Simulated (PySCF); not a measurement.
PySCF 2.14 output of an unrestricted TPSSh calculation on a single atom or ion in cc-pVDZ-X2C (9s8p6d4f1g, 100 functions), with the spin-free X2C one-electron Hamiltonian (Gaussian nucleus):

```
SCF conv_tol = 1e-09
number electrons alpha = 52  beta = 49
    V. N. Staroverov, G. E. Scuseria, J. Tao, and J. P. Perdew.,  J. Chem. Phys. 119, 12129 (2003)
cycle= 1 E= -35644.5175401978  delta_E= -0.0146  |g|= 0.267  |ddm|= 0.45
cycle= 2 E= -35644.4912582425  delta_E= 0.0263  |g|= 0.519  |ddm|= 0.424
cycle= 3 E= -35644.5271129527  delta_E= -0.0359  |g|= 0.00366  |ddm|= 0.229
cycle= 4 E= -35644.5271167426  delta_E= -3.79e-06  |g|= 0.00232  |ddm|= 0.00634
cycle= 5 E= -35644.5271178073  delta_E= -1.06e-06  |g|= 0.000123  |ddm|= 0.00469
cycle= 6 E= -35644.5271178404  delta_E= -3.31e-08  |g|= 2.3e-05  |ddm|= 0.00145
cycle= 7 E= -35644.5271178414  delta_E= -9.9e-10  |g|= 7.81e-06  |ddm|= 0.000273
converged SCF energy = -35644.5271178414  <S^2> = 3.750162  2S+1 = 4.000081
```

The run itself started from symmetry-adapted Hartree-Fock orbitals and held the occupation by maximum overlap, on a logarithmic radial grid, so the iterations belong to that start.

**Question.** Which element, charge and spin multiplicity is this?

**Answer.** Md (mendelevium, neutral), multiplicity 4; the state was [Rn] 5f13 7s1 7p1, one real determinant (an excited configuration).

⟨L²⟩ = 14.04 against 20 for a pure G term, so this real determinant mixes terms. Spin-orbit coupling, absent here, splits the open shell strongly.
